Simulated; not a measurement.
Program: an electronic-structure code.

The input (input.yaml):

```yaml
crystal:
  periodic: [false, false, false]
  atoms:
    - { symbol: B, position_ang: [0.02956, 0.096546, 0.164488] }
    - { symbol: H, position_ang: [-0.276621, -0.796578, 0.936017] }
    - { symbol: H, position_ang: [1.144815, 0.077093, -0.306154] }
    - { symbol: O, position_ang: [-1.038715, 0.433096, -0.835627] }
    - { symbol: H, position_ang: [-1.755342, -0.227282, -0.783226] }
    - { symbol: O, position_ang: [-0.136684, 1.509957, 0.932969] }
    - { symbol: Si, position_ang: [-1.683428, 2.160771, 0.295095] }
    - { symbol: H, position_ang: [-2.959687, 1.392126, 0.481122] }
    - { symbol: H, position_ang: [-1.78086, 3.209033, 1.388154] }
    - { symbol: H, position_ang: [-1.5716, 2.94538, -0.965659] }
    - { symbol: H, position_ang: [0.026061, 1.581458, 1.894419] }
basis:
  gaussian: { orbitals: "6-31G*" }
hamiltonian:
  xc: pbe
  dispersion: d4
neb:
  order_check: false
  images: 0
  f_tol: 0.05
  max_iterations: 8
  optimiser: lbfgs
  climbing: true
  final_atoms:
    - { symbol: B, position_ang: [-0.34832514, 0.32290626, -0.61143673] }
    - { symbol: H, position_ang: [0.5148208, 0.50848925, 2.96700641] }
    - { symbol: H, position_ang: [0.70212415, -0.18712721, -0.92300634] }
    - { symbol: O, position_ang: [-1.53166854, -0.37826395, -0.61718023] }
    - { symbol: H, position_ang: [-1.39391571, -1.30319402, -0.89486302] }
    - { symbol: O, position_ang: [-0.36525503, 1.64048682, -0.24124909] }
    - { symbol: Si, position_ang: [-1.73855885, 2.52402514, 0.20805569] }
    - { symbol: H, position_ang: [-2.76364314, 2.53017035, -0.88544171] }
    - { symbol: H, position_ang: [-2.34301422, 1.97987413, 1.46691536] }
    - { symbol: H, position_ang: [-1.2619721, 3.92152737, 0.44841598] }
    - { symbol: H, position_ang: [0.52690678, 0.82270586, 2.28438168] }
  initial_path:
    images:
      - { positions_ang: [[0.02956, 0.096546, 0.164488], [-0.276621, -0.796578, 0.936017], [1.144815, 0.077093, -0.306154], [-1.038715, 0.433096, -0.835627], [-1.755342, -0.227282, -0.783226], [-0.136684, 1.509957, 0.932969], [-1.683428, 2.160771, 0.295095], [-2.959687, 1.392126, 0.481122], [-1.78086, 3.209033, 1.388154], [-1.5716, 2.94538, -0.965659], [0.026061, 1.581458, 1.894419]] }
      - { positions_ang: [[0.02403452, 0.07258116, 0.12875065], [-0.20169505, -0.5866671, 1.09223177], [1.1165671, 0.05622793, -0.37559573], [-1.08420596, 0.31738259, -0.79433543], [-1.74658614, -0.38920509, -0.69580203], [-0.15650125, 1.53784657, 0.82938072], [-1.67310285, 2.24391676, 0.30880155], [-2.88425969, 1.45660294, 0.29250825], [-1.86266986, 3.13788598, 1.45727836], [-1.52902768, 3.12508517, -0.84634501], [-0.00505413, 1.40994307, 1.8047249]] }
      - { positions_ang: [[0.01850904, 0.04861633, 0.0930133], [-0.12676909, -0.37675619, 1.24844654], [1.08831919, 0.03536286, -0.44503745], [-1.12969692, 0.20166919, -0.75304386], [-1.73783027, -0.55112817, -0.60837806], [-0.1763185, 1.56573614, 0.72579244], [-1.66277771, 2.32706252, 0.32250811], [-2.80883238, 1.52107988, 0.1038945], [-1.94447971, 3.06673896, 1.52640272], [-1.48645537, 3.30479034, -0.72703102], [-0.03616927, 1.23842815, 1.7150308]] }
      - { positions_ang: [[0.01298356, 0.02465149, 0.05727595], [-0.05184314, -0.16684529, 1.40466131], [1.06007129, 0.01449778, -0.51447918], [-1.17518789, 0.08595578, -0.71175229], [-1.72907441, -0.71305126, -0.5209541], [-0.19613575, 1.59362572, 0.62220416], [-1.65245256, 2.41020827, 0.33621466], [-2.73340507, 1.58555682, -0.08471925], [-2.02628957, 2.99559195, 1.59552707], [-1.44388305, 3.48449551, -0.60771704], [-0.0672844, 1.06691322, 1.6253367]] }
      - { positions_ang: [[0.00745808, 0.00068665, 0.02153859], [0.02308281, 0.04306561, 1.56087608], [1.03182339, -0.00636729, -0.5839209], [-1.22067885, -0.02975763, -0.67046072], [-1.72031855, -0.87497434, -0.43353013], [-0.215953, 1.62151529, 0.51861588], [-1.64212741, 2.49335403, 0.34992122], [-2.65797776, 1.65003377, -0.273333], [-2.10809942, 2.92444493, 1.66465143], [-1.40131074, 3.66420068, -0.48840305], [-0.09839953, 0.8953983, 1.5356426]] }
      - { positions_ang: [[-0.08148773, 0.08124155, -0.13670524], [0.14601731, 0.15942152, 1.91240866], [0.94939858, -0.05155727, -0.66869226], [-1.29842627, -0.11688421, -0.6571406], [-1.63871784, -0.98202926, -0.54886335], [-0.25327851, 1.62625817, 0.32864964], [-1.66623527, 2.50102181, 0.31445483], [-2.68439411, 1.87006791, -0.42636017], [-2.16682812, 2.68830223, 1.61521741], [-1.36647608, 3.72853235, -0.25419829], [0.05792704, 0.87722519, 1.72282737]] }
      - { positions_ang: [[-0.17043353, 0.16179646, -0.29494907], [0.2689518, 0.27577743, 2.26394125], [0.86697377, -0.09674725, -0.75346362], [-1.37617369, -0.20401079, -0.64382048], [-1.55711713, -1.08908418, -0.66419658], [-0.29060402, 1.63100105, 0.1386834], [-1.69034313, 2.50868958, 0.27898845], [-2.71081045, 2.09010206, -0.57938735], [-2.22555682, 2.45215953, 1.5657834], [-1.33164142, 3.79286403, -0.01999353], [0.21425362, 0.85905208, 1.91001214]] }
      - { positions_ang: [[-0.25937934, 0.24235136, -0.4531929], [0.3918863, 0.39213334, 2.61547383], [0.78454896, -0.14193723, -0.83823498], [-1.45392112, -0.29113737, -0.63050035], [-1.47551642, -1.1961391, -0.7795298], [-0.32792953, 1.63574394, -0.05128285], [-1.71445099, 2.51635736, 0.24352207], [-2.73722679, 2.31013621, -0.73241453], [-2.28428552, 2.21601683, 1.51634938], [-1.29680676, 3.8571957, 0.21421122], [0.3705802, 0.84087897, 2.09719691]] }
      - { positions_ang: [[-0.34832514, 0.32290626, -0.61143673], [0.5148208, 0.50848925, 2.96700641], [0.70212415, -0.18712721, -0.92300634], [-1.53166854, -0.37826395, -0.61718023], [-1.39391571, -1.30319402, -0.89486302], [-0.36525503, 1.64048682, -0.24124909], [-1.73855885, 2.52402514, 0.20805569], [-2.76364314, 2.53017035, -0.88544171], [-2.34301422, 1.97987413, 1.46691536], [-1.2619721, 3.92152737, 0.44841598], [0.52690678, 0.82270586, 2.28438168]] }
```

Command:

```bash
$ dft run input.yaml --threads 1 --pin off --max-ram 2048MiB --backend cpu --events-out ev --progress --plain --runs-dir out
```

**Question.** Does this input run?

**Answer.** The program refused the input.

```
Error: 2 input errors — fix all and re-run
  1. invalid value for `neb.images`: must be ≥ 1; got 0
  2. invalid value for `neb.initial_path`: its number of entries is 9 where neb.images is 0 — a listed band holds both endpoints and every movable image in path order, neb.images + 2 = 2 entries, and is never re-spaced: set neb.images to 7, or list 2 entries
```

Time and hardware: the PBE-D4/6-31G* path search behind this (11 atoms in its input) lasted 0.03 s of wall time on one thread of Arm Neoverse V1. The host was shared, and the program was a development build.
